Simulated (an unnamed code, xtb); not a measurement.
System: KCl (charge 0, singlet). SMILES: [Cl][K]

Atoms: K1, Cl2. Bonds: K1-Cl2.

Optimised bond lengths (Å) and angles (degrees) at several levels: GFN-FF with xtb; GFN2-xTB with xtb; PBE/def2-TZVP with the unnamed code; B3LYP-D3(BJ)/def2-TZVP with the unnamed code; wB97X-V/def2-TZVP with the unnamed code.

```csv
coordinate,GFN-FF,GFN2-xTB,PBE/def2-TZVP,B3LYP-D3(BJ)/def2-TZVP,wB97X-V/def2-TZVP
K1-Cl2,2.839,2.579,2.689,2.701,2.695
```
